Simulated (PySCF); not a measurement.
Isomers of C4H4N2O, one GFN2-xTB conformer each. Single-point energies are computed at PBE0/pcSseg-1 (PySCF, gas phase, no added dispersion term), electronic only.

Task: Rank them by PBE0/pcSseg-1 energy, lowest first (kcal/mol).
A. `[O:1]=[CH:2][n:3]1[cH:4][cH:5][n:6][cH:7]1` with O1–C2–N3–C4 180°
B. `[H]/[N:1]=[CH:2]/[c:3]1[cH:4][o:5][cH:6][n:7]1` with N1–C2–C3–C4 0°
C. `[O:1]=[CH:2][c:3]1[cH:4][cH:5][nH:6][n:7]1` with O1–C2–C3–C4 0°

Result: A (0.0), C (10.9), B (18.5).

As drawn, the lowest has a C=O bond and a C(=O)–N unit, which the highest lacks; the highest has a C=N bond and an N–H bond, which the lowest lacks. GFN2-xTB itself gives, in the same order: 0.0, 20.6, 19.7. Both levels put the same isomer lowest; measured from each level's own lowest isomer, the values differ by up to 9.7 kcal/mol (O=Cc1cc[nH]n1: 20.6 against 10.9).

Task: Which frontier levels, dipoles and rotational constants go with these structures?

Result: 
```
         SMILES  HOMO (eV, PBE0/pcSseg-1)  LUMO (eV)  dipole (D)     A, B, C (MHz)
     O=Cn1ccnc1                     -7.45      -1.62        3.15  8527, 2180, 1736
  O=Cc1cc[nH]n1                     -7.46      -1.39        5.00  8502, 2046, 1649
[H]/N=C/c1cocn1                     -7.23      -1.25        0.37  8565, 2084, 1676
```

Timing: 3 timed runs behind this (PBE0/pcSseg-1 NMR shielding; inputs of 11 atoms) needed 15 to 24 s of wall time each, on one thread of Arm Neoverse N1 or Arm Neoverse V2 (where recorded). Some hosts were shared with other jobs, which can slow a run.
